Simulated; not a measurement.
A set of 12 reactions (redistribution), with CCSD(T)/CBS values in kJ/mol:

```tsv
reaction	ΔE
`OB(O)S` + `BCCBC` → `BB(O)S` + `CBCCO`	221.6
`[SiH3][SiH2][SiH2][GeH2][SiH2][GeH3]` + `CO[SiH3]` → `C[O][GeH3]` + `[SiH3][SiH2][SiH2][GeH2][SiH2][SiH3]`	81.8
`Cl[SiH]1CO1` + `[CH3][Al]([SH])[Br]` → `C[SiH]1CO1` + `[SH][Al]([Cl])[Br]`	-57.9
`C[N](C)[InH2]` + `C[NH][AlH][SH]` → `C[NH][InH2]` + `C[N](C)[AlH][SH]`	4.2
`C[SiH](C)[AlH2]` + `BN[SiH](C)C` → `C[SiH](C)[NH][AlH2]` + `B[SiH](C)C`	51.8
`C[SiH2]B(O)O` + `C[SiH]1B[SiH2]1` → `C[SiH2][SiH]1B[SiH2]1` + `CB(O)O`	-45.4
`C[SiH2]B(O)O` + `CBCC` → `CB[SiH2]C` + `CCB(O)O`	-8.2
`C[O][GaH2]` + `[NH2][SnH]([OH])[F]` → `C[O][GaH][OH]` + `[NH2][SnH2][F]`	-33.4
`B[TeH]` + `N#COC(F)[SiH3]` → `FC([SiH3])[TeH]` + `BOC#N`	-77.9
`C#[C][Sn]([F])([F])[F]` + `CO[SiH](C)Cl` → `[CH3][Sn]([F])([F])[F]` + `C#C[SiH](Cl)OC`	-35.8
`OB(O)S` + `C[SiH](S)Cl` → `CB(O)S` + `O[SiH](S)Cl`	12.3
`[NH2][AlH][CH2][SiH3]` + `N=[CH][Al]1[CH2][CH2]1` → `N=[CH][AlH][CH2][SiH3]` + `[NH2][Al]1[CH2][CH2]1`	8.6
```

Isolated molecules relaxed with PBE0-D4/def2-TZVP; ΔE leaves out vibrations. CBS: MP2 limit from def2 TZ/QZ plus the TZ coupled-cluster correction, frozen cores. This one scheme is used for every species. DFT in def2-TZVPP. B3LYP here is the variant with VWN-RPA as its local correlation; programs differ in this. Elements past krypton have def2 core potentials. For Br, Ga, Ge, In, Sn, Te outer-core shells are correlated without core-valence functions, which leaves a few kJ/mol of doubt a bond. Scalar relativity is left out up to krypton. One conformer a species, not always the lowest.

Give the mean, mean absolute and largest difference (level minus CCSD(T)/CBS, kJ/mol) for: PBE-D4, B3LYP-D4, ωB97X-V, PBE, r2SCAN, PBE0, B3LYP, MP2/def2-TZVPP, SCS-MP2/def2-TZVPP, CCSD/def2-TZVPP, HF/def2-QZVPP, SCS-MP2/def2-QZVPP, HF/CBS(def2), MP2/CBS(def2). (Best estimate.)

The program gave:
```json
{"level": "PBE-D4", "mean": "1.4", "mean absolute": "6.6", "largest": "15.3"}
{"level": "B3LYP-D4", "mean": "0.1", "mean absolute": "2.7", "largest": "-6.1"}
{"level": "ωB97X-V", "mean": "0.0", "mean absolute": "3.0", "largest": "8.0"}
{"level": "PBE", "mean": "1.6", "mean absolute": "6.9", "largest": "15.4"}
{"level": "r2SCAN", "mean": "1.0", "mean absolute": "2.9", "largest": "10.6"}
{"level": "PBE0", "mean": "1.2", "mean absolute": "4.4", "largest": "12.3"}
{"level": "B3LYP", "mean": "0.5", "mean absolute": "3.4", "largest": "-7.5"}
{"level": "MP2/def2-TZVPP", "mean": "0.6", "mean absolute": "2.2", "largest": "10.0"}
{"level": "SCS-MP2/def2-TZVPP", "mean": "0.0", "mean absolute": "1.9", "largest": "-6.4"}
{"level": "CCSD/def2-TZVPP", "mean": "-0.1", "mean absolute": "2.5", "largest": "-7.1"}
{"level": "HF/def2-QZVPP", "mean": "-1.0", "mean absolute": "4.2", "largest": "-8.3"}
{"level": "SCS-MP2/def2-QZVPP", "mean": "-0.3", "mean absolute": "1.9", "largest": "-4.4"}
{"level": "HF/CBS(def2)", "mean": "-1.0", "mean absolute": "4.2", "largest": "-8.4"}
{"level": "MP2/CBS(def2)", "mean": "0.2", "mean absolute": "2.8", "largest": "11.0"}
```

The largest T1 diagnostic in the set is 0.017, for `C[N](C)[InH2]` (customary mark 0.02).

CCSD(T)/CBS is a level of theory with its own doubt, and the functionals carry their triple-zeta basis error, so these figures describe this set and don't rank the functionals.

Wall times of runs on species here (5 to 20 atoms): PBE-D4/def2-TZVPP single point (46 runs), 1.1 to 14 s each on 2 to 6 threads, plus one NVIDIA H100 GPU for 4 of the runs; B3LYP-D4/def2-TZVPP single point (46 runs), 1.4 to 18 s each on 2 to 6 threads, plus one NVIDIA H100 GPU for 4 of the runs; wB97X-V/def2-TZVPP single point (46 runs), 3 to 20 s each on 2 to 6 threads, plus one NVIDIA H100 GPU for 4 of the runs; MP2/def2-QZVPP single point (41 runs), 6.5 to 47 s each on 2 to 6 threads, plus one NVIDIA H100 GPU for 4 of the runs; PBE0-D4/def2-TZVP relaxation (46 runs), 7 s to 2.2 min each on 2 to 6 threads, plus one NVIDIA H100 GPU for 5 of the runs; PBE0-D4/def2-TZVP vibrational analysis (35 runs), 26 s to 5.3 min each on 2 to 4 threads, plus one NVIDIA H100 GPU for one of the runs. They ran on various AMD EPYC, Arm Neoverse and Intel Xeon processors (where recorded). Some hosts and some GPUs were shared, and the program was a development build.
